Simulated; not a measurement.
Computed with an electronic-structure code on PBE0-D4/def2-TZVP structures; ΔE is electronic, products minus reactants. CCSD(T)/CBS is the MP2 limit (def2-TZVPP, def2-QZVPP) plus CCSD(T) − MP2 in def2-TZVPP, frozen cores. This one scheme is used for every species. DFT in def2-TZVPP. B3LYP here is the variant with VWN-RPA as its local correlation; programs differ in this. For Ga outer-core shells are correlated without core-valence functions, which leaves a few kJ/mol of doubt a bond. Scalar relativity is left out up to krypton. Each species was taken in one conformer, which may not be the lowest.

Reaction (ligand exchange at a Ga–N bond): `B[NH][GaH][F]` + `CC(C)N` → `CC(C)[NH][GaH][F]` + `BN`

`B[NH][GaH][F]`:

Z-matrix (Å, degrees):
```
B
N 1 1.399
H 1 1.202 2 118.6
H 1 1.198 2 120.6 3 -180.0
Ga 2 1.836 1 123.6 3 0.0
H 2 1.010 1 118.7 3 180.0
F 5 1.756 2 111.7 1 179.9
H 5 1.541 2 128.4 1 -0.1
```

`CC(C)N`:

Z-matrix (Å, degrees):
```
C
C 1 1.517
H 1 1.094 2 111.2
H 1 1.093 2 110.1 3 119.6
H 1 1.092 2 111.0 3 -119.9
C 2 1.517 1 111.4 3 179.9
N 2 1.458 1 108.8 3 -60.1
H 2 1.104 1 107.8 3 61.7
H 6 1.094 2 111.2 1 -179.8
H 6 1.092 2 111.0 1 -59.9
H 6 1.093 2 110.1 1 60.5
H 7 1.013 2 110.6 1 60.0
H 7 1.013 2 110.6 1 178.4
```

`CC(C)[NH][GaH][F]`:

```xyz
15

C    -0.371    0.241    1.757
C    -0.283    0.605    0.281
C     1.152    0.868   -0.130
N    -0.870   -0.431   -0.545
Ga   -0.173   -1.420   -1.882
F    -1.379   -2.570   -2.458
H     0.009    1.051    2.385
H     0.213   -0.661    1.960
H    -1.406    0.046    2.050
H    -0.846    1.540    0.134
H     1.766   -0.027    0.013
H     1.219    1.167   -1.179
H     1.584    1.668    0.474
H    -1.820   -0.655   -0.286
H     1.205   -1.423   -2.574
```

`BN`:

Cartesian coordinates in Å:
```
B -0.151 -0.191 0.638
N 0.156 0.197 -0.656
H -0.896 -1.113 0.806
H 0.336 0.405 1.554
H 0.773 0.961 -0.870
H -0.217 -0.259 -1.471
```

(1) Is it downhill or uphill in electronic energy at CCSD(T)/CBS, and by how much? (Estimate.)

(2) What do these levels give: PBE-D4, B3LYP-D4, PBE, r2SCAN, PBE0, B3LYP, HF/def2-TZVPP, SCS-MP2/def2-TZVPP, CCSD/def2-TZVPP, MP2/def2-QZVPP, SCS-MP2/def2-QZVPP, CCSD/CBS(def2)? (An estimate is asked.)

Largest T1 diagnostic among the species: 0.014.

## Answers

(1) The calculation gave: Downhill: ΔE = -11.5 kJ/mol.

(2) Computed: PBE-D4 -15.5, B3LYP-D4 -13.8, PBE -12.0, r2SCAN -12.2, PBE0 -9.0, B3LYP -8.3, HF/def2-TZVPP 3.0, SCS-MP2/def2-TZVPP -8.1, CCSD/def2-TZVPP -7.7, MP2/def2-QZVPP -11.4, SCS-MP2/def2-QZVPP -8.8, CCSD/CBS(def2) -9.5 kJ/mol.

The D4 term adds −5.5 kJ/mol with B3LYP and −3.2 kJ/mol with PBE0; it sums over pairs of atoms, weighted by their polarisabilities, and B3LYP, whose exchange is more repulsive, gets the larger term. In def2-TZVPP, CCSD(T) changes the Hartree–Fock value by −12.6 kJ/mol (the triples alone add −1.9 kJ/mol) and MP2 changes it by −13.5 kJ/mol.

Wall times of runs on species here (6 to 15 atoms): PBE-D4/def2-TZVPP single point (4 runs), 0.7 to 8.5 s each on 2 to 4 threads, plus one NVIDIA H100 GPU for one of the runs; PBE0-D4/def2-TZVPP single point (4 runs), 0.65 to 12 s each on 2 to 4 threads, plus one NVIDIA H100 GPU for one of the runs; CCSD(T)/def2-QZVPP single point, 18 s on 2 threads; MP2/def2-QZVPP single point (3 runs), 9.5 to 28 s each on 2 to 4 threads, plus one NVIDIA H100 GPU for one of the runs; CCSD(T)/def2-TZVPP single point (4 runs), 2.1 s to 2.3 min each on 2 to 4 threads, plus one NVIDIA H100 GPU for one of the runs; PBE0-D4/def2-TZVP vibrational analysis (3 runs), 9 s to 2.2 min each on 2 to 4 threads. They ran on various AMD EPYC and Arm Neoverse processors (where recorded). Some hosts and some GPUs were shared, and the program was a development build.
